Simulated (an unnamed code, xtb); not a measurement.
One start relaxed at several levels (xtb for GFN2-xTB, else the unnamed code in def2-TZVP; no orbitals frozen; the unnamed code runs restricted): BeH2, start shape: bent 90.

```xyz
3

Be    -0.1950    -0.4133    -0.4350
H      0.0475     0.9028    -0.4215
H      0.1474    -0.4896     0.8565
```
Charge 0, spin multiplicity 1.

Bonds are judged by distance (1.2 times the sum of covalent radii, 1.32 for bridging hydrogen, 1.5 where pieces are held stiffly; atoms across a flat four-ring of two O, N, S or halogen bridges, and doubly bridged s-block atoms, are not joined).

| level | first stationary point | lowering from it (kcal/mol) | final structure | point group | Be–H bonds (Å) | lowest mode (cm⁻¹) | rough cost (core-s, shared machine) |
|---|---|---|---|---|---|---|---|
| GFN2-xTB | minimum | 0.0 | same bonds, linear | D∞h | 1.280 | 459 | - |
| HF | minimum | 0.0 | same bonds, linear | D∞h | 1.335 | 744 | 1 |
| MP2 | minimum | 0.0 | same bonds, linear | D∞h | 1.331 | 695 | 2 |
| CCSD(T) | minimum | 0.0 | same bonds, linear | D∞h | 1.333 | 663 | 7 |
